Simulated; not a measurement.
C₃H₇OSb, SMILES `C[CH]1C[O][SbH]1`, relaxed with RKS PBE0-D4/def2-TZVP from a PBE-D4/def2-SVP geometry. The force threshold is 0.005 eV/Å; the program also tests the step.

Total charge 0; spin multiplicity 1. Sb: def2 effective core potential.

Start:

```xyz
12

C    -0.850   -0.022   -1.321
C     0.120    0.422   -0.236
C     0.806   -0.729    0.537
O    -0.010   -0.981    1.689
Sb   -0.873    0.896    1.712
H    -1.446    0.820   -1.729
H    -0.300   -0.482   -2.172
H    -1.559   -0.788   -0.941
H     0.816    1.206   -0.596
H     1.841   -0.420    0.834
H     0.901   -1.666   -0.064
H     0.554    1.745    2.287
```

| step | energy (eV) | largest force (eV/Å) | largest move (Å) |
| --- | --- | --- | --- |
| 1 | -11805.3975 | 1.073 | 0.000 |
| 2 | -11805.4894 | 0.355 | 0.082 |
| 3 | -11805.4999 | 0.047 | 0.041 |
| 4 | -11805.5003 | 0.019 | 0.012 |
| 5 | -11805.5004 | 0.020 | 0.006 |
| 6 | -11805.5006 | 0.018 | 0.010 |
| 7 (rejected) | -11805.5002 | 0.051 | 0.008 |
| 8 | -11805.5006 | 0.012 | 0.004 |
| 9 (rejected) | -11805.4988 | 0.175 | 0.011 |
| 10 | -11805.5006 | 0.003 | 0.005 |
| 11 (rejected) | -11805.5006 | 0.006 | 0.007 |
| 12 | -11805.5006 | 0.002 | 0.003 |

End:

```xyz
12

C    -0.841   -0.023   -1.313
C     0.113    0.426   -0.228
C     0.805   -0.720    0.527
O     0.021   -0.935    1.701
Sb   -0.850    0.860    1.680
H    -1.425    0.809   -1.716
H    -0.292   -0.475   -2.146
H    -1.544   -0.775   -0.943
H     0.800    1.194   -0.585
H     1.829   -0.433    0.805
H     0.856   -1.650   -0.055
H     0.526    1.722    2.274
```

Run time 31 s (4 threads of an Intel Xeon 6975P-C on a shared host); peak host memory 0.65 GiB.
